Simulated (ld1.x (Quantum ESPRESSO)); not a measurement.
Pseudopotential generation for Ba: PAW, PBEsol, scalar-relativistic.

ld1.x (Quantum ESPRESSO) 7.5 was run on this input:

```
&input
   title='Ba', zed=56., rel=1, dft='PBESOL', iswitch=3,
   config='[Xe] 5d0 6s0 6p0',
   nld=3, rlderiv=4.50, eminld=-5.0, emaxld=5.0, deld=0.02
 /
 &inputp
   pseudotype=3, lpaw=.true., tm=.true., lloc=-1, rcloc=4.10,
   nlcc=.true., new_core_ps=.true., rcore=3.10,
   which_augfun='PSQ', rmatch_augfun_nc=.true.,
   file_pseudopw='Ba.UPF', file_wfcaegen='ae.wfc', file_wfcncgen='nc.wfc', file_beta='beta', file_chi='chi', file_wfcusgen='us.wfc'
 /
6
5S  1  0   2.00   0.00  2.80  3.15  0.0
6S  2  0   0.00   0.00  2.80  3.15  0.0
5P  2  1   6.00   0.00  2.40  2.95  0.0
6P  3  1   0.00   0.00  2.40  2.95  0.0
5D  3  2   0.00   0.00  3.60  4.15  0.0
5D  3  2   0.00   3.30  3.60  4.15  0.0
 &test
   configts(1)='5s2 5p6 5d0 6s0 6p0'
 /
```

Command:

```bash
ld1.x < Ba.in > Ba.out
```

The program printed (shortened: banner, matrices, multipoles, cross overlaps and the repeated all-electron block are left out):

```
Program LD1 v.7.5
     --------------------------- All-electron run ----------------------------

     Ba
     scalar relativistic calculation

     atomic number is 56.00
     dft =PBESOL   lsd =0 sic =0 latt =0  beta=0.20 tr2=1.0E-14
     Exchange-correlation= PBESOL
                           (   1   4  10   8   0   0   0)
     mesh =1251 r(mesh) =  99.44933 a.u. xmin = -7.00 dx = 0.01250
     1 Ry =  13.60569312 eV, c = 137.03599908

     n l     nl                  e(Ry)          e(Ha)          e(eV)
     1 0     1S 1( 2.00)     -2738.2182     -1369.1091    -37255.3566
     2 0     2S 1( 2.00)      -433.6019      -216.8009     -5899.4543
     2 1     2P 1( 6.00)      -388.9641      -194.4820     -5292.1260
     3 0     3S 1( 2.00)       -92.2382       -46.1191     -1254.9648
     3 1     3P 1( 6.00)       -77.9301       -38.9650     -1060.2924
     4 0     4S 1( 2.00)       -18.8221        -9.4111      -256.0884
     4 1     4P 1( 6.00)       -14.2055        -7.1028      -193.2758
     3 2     3D 1(10.00)       -57.1377       -28.5688      -777.3975
     5 0     5S 1( 2.00)        -3.3830        -1.6915       -46.0284
     5 1     5P 1( 6.00)        -2.2730        -1.1365       -30.9254
     4 2     4D 1(10.00)        -7.5037        -3.7519      -102.0934
     5 2     5D 1( 0.00)        -0.9447        -0.4724       -12.8533
     6 0     6S 1( 0.00)        -0.8970        -0.4485       -12.2046
     6 1     6P 1( 0.00)        -0.6509        -0.3254        -8.8557

     final scf error:  9.7E-15 reached in  24 iterations

     Etot =  -16263.604432 Ry,   -8131.802216 Ha, -221277.610977 eV

     Ekin =   17168.382321 Ry,    8584.191161 Ha,  233587.741283 eV
     Encl =  -39310.812572 Ry,  -19655.406286 Ha, -534850.852276 eV
     Eh   =    6266.756834 Ry,    3133.378417 Ha,   85263.570364 eV
     Exc  =    -387.931015 Ry,    -193.965508 Ha,   -5278.070348 eV

     normalization and overlap integrals

     s(1S/1S) =  1.000000  <r> =   0.0256  <r2> =    0.0009  r(max) =   0.0164
     s(2S/2S) =  1.000000  <r> =   0.1098  <r2> =    0.0142  r(max) =   0.0930
     s(2P/2P) =  1.000000  <r> =   0.0962  <r2> =    0.0113  r(max) =   0.0742
     s(3S/3S) =  1.000000  <r> =   0.2921  <r2> =    0.0975  r(max) =   0.2657
     s(3P/3P) =  1.000000  <r> =   0.2901  <r2> =    0.0975  r(max) =   0.2591
     s(4S/4S) =  1.000000  <r> =   0.6740  <r2> =    0.5127  r(max) =   0.6217
     s(4P/4P) =  1.000000  <r> =   0.7157  <r2> =    0.5826  r(max) =   0.6535
     s(3D/3D) =  1.000000  <r> =   0.2667  <r2> =    0.0839  r(max) =   0.2148
     s(5S/5S) =  1.000000  <r> =   1.6309  <r2> =    2.9865  r(max) =   1.4728
     s(5P/5P) =  1.000000  <r> =   1.8922  <r2> =    4.0455  r(max) =   1.6689
     s(4D/4D) =  1.000000  <r> =   0.8005  <r2> =    0.7446  r(max) =   0.6957
     s(5D/5D) =  1.000000  <r> =   2.7868  <r2> =    8.9478  r(max) =   2.3098
     s(6S/6S) =  1.000000  <r> =   3.9180  <r2> =   17.1205  r(max) =   3.6224
     s(6P/6P) =  1.000000  <r> =   4.7156  <r2> =   24.8513  r(max) =   4.3152

     ------------------------ End of All-electron run ------------------------

     --------------------- Generating PAW atomic setup --------------------

      Generating local potential from pseudized AE potential:
      Matching radius rcloc =   4.1000

      Local pseudo, rcloc= 4.054 Estimated cut-off energy=     3.78 Ry

      Computing core charge for nlcc:

       r > 3.12 : true rho core
      Core charge pseudized with two Bessel functions
      Integrated core pseudo-charge :   0.03
      Wfc-us  5S rcutus= 3.157  Estimated cut-off energy=     5.84 Ry
      Wfc-us  6S rcutus= 3.157  Estimated cut-off energy=    12.02 Ry
      Wfc-us  5P rcutus= 2.929  Estimated cut-off energy=     9.98 Ry
      Wfc-us  6P rcutus= 2.929  Estimated cut-off energy=    18.59 Ry
      Wfc-us  5D rcutus= 4.156  Estimated cut-off energy=     6.94 Ry
      Wfc-us  5D rcutus= 4.156  Estimated cut-off energy=    12.56 Ry

     Required augmentation: PSQ   radius:    4.150000
      Problem with multipole  5  2:  5  2 l3=  2      0.0000488
      Problem with multipole  5  2:  5  2 l3=  4      0.0006235
      Problem with multipole  6  2:  6  2 l3=  4     -0.0000463

     Q pseudized with Bessel functions
     Expected ecutrho=      63.2974 due to l1=  1   l2=  1

     Estimated PAW energy = -428.464062 Ryd

     ------------------- End of pseudopotential generation -------------------

     Computing logarithmic derivative in   4.50829
     Computing logarithmic derivative in   4.50829
     Computing the partial wave expansion
     R is outside the sphere for l=    0 j= 0.00
     R is outside the sphere for l=    0 j= 0.00
     R is outside the sphere for l=    1 j= 0.00
     R is outside the sphere for l=    1 j= 0.00
     R is outside the sphere for l=    2 j= 0.00
     R is outside the sphere for l=    2 j= 0.00

     ---------------------- Testing the pseudopotential ----------------------

     Ba
     scalar relativistic calculation

     atomic number is 56.00   valence charge is 10.00
     dft = SLA  PW   PSX  PSC   lsd =0 sic =0 latt =0  beta=0.20 tr2=1.0E-14
     mesh =1251 r(mesh) =  99.44933 xmin = -7.00 dx = 0.01250

     n l     nl             e AE (Ry)        e PS (Ry)    De AE-PS (Ry)
     1 0     5S   1( 2.00)       -3.38303       -3.38303       -0.00000
     2 1     5P   1( 6.00)       -2.27298       -2.27298       -0.00000
     3 2     5D   1( 0.00)       -0.94470       -0.94470       -0.00000
     2 0     6S   1( 0.00)       -0.89702       -0.89702        0.00000
     3 1     6P   1( 0.00)       -0.65088       -0.65088       -0.00000

     eps = 6.4E-15  iter =139

     Etot =  -16263.604432 Ry,   -8131.802216 Ha, -221277.610977 eV
     Etotps =  -428.464062 Ry,    -214.232031 Ha,   -5829.550544 eV

     Ekin =      88.541466 Ry,      44.270733 Ha,    1204.668020 eV
     Encl =    -160.610248 Ry,     -80.305124 Ha,   -2185.213746 eV
     Ehrt =      31.535735 Ry,      15.767868 Ha,     429.065539 eV
     Ecxc =    -387.931016 Ry,    -193.965508 Ha,   -5278.070357 eV
     (Ecc =      -0.006486 Ry,      -0.003243 Ha,      -0.088251 eV)

     ---------------------- End of pseudopotential test ----------------------
```

Generation and configuration tests took about 2.8 s on one core of a shared server CPU.

Transferability test of the new file with ld1.x, input:

```
&input
   title='Ba', zed=56., rel=1, dft='PBESOL', iswitch=2,
   config='[Xe] 5d0 6s0 6p0'
 /
 &test
   file_pseudo='Ba.UPF', nconf=8,
   configts(1)='5s2 5p6 5d0 6s0 6p0',
   configts(2)='5s2 5p6 5d0 6s2 6p0',
   configts(3)='5s2 5p6 5d0 6s1 6p0',
   configts(4)='5s2 5p6 5d0 6s1.5 6p0',
   configts(5)='5s2 5p5 5d0 6s2 6p0',
   configts(6)='5s2 5p6 5d0 6s0 6p1',
   configts(7)='5s2 5p6 5d0 6s1 6p1',
   configts(8)='5s2 5p6 5d0.5 6s1.5 6p0'
 /
```

```bash
ld1.x < Ba.test.in > Ba.test.out
```

Pseudopotential blocks of its output, shortened (energy terms left out):

```
     ---------------------- Testing the pseudopotential ----------------------

     n l     nl             e AE (Ry)        e PS (Ry)    De AE-PS (Ry)
     1 0     5S   1( 2.00)       -3.38303       -3.38303       -0.00000
     2 1     5P   1( 6.00)       -2.27298       -2.27298       -0.00000
     3 2     5D   1( 0.00)       -0.94470       -0.94470       -0.00000
     2 0     6S   1( 0.00)       -0.89702       -0.89702        0.00000
     3 1     6P   1( 0.00)       -0.65088       -0.65088       -0.00000

     eps = 6.3E-15  iter =123

     Etot =  -16263.604432 Ry,   -8131.802216 Ha, -221277.610978 eV
     Etotps =  -428.464062 Ry,    -214.232031 Ha,   -5829.550544 eV

     ---------------------- End of pseudopotential test ----------------------
```

The test run then stopped with an error in new_paw_hamiltonian: “negative rho”.
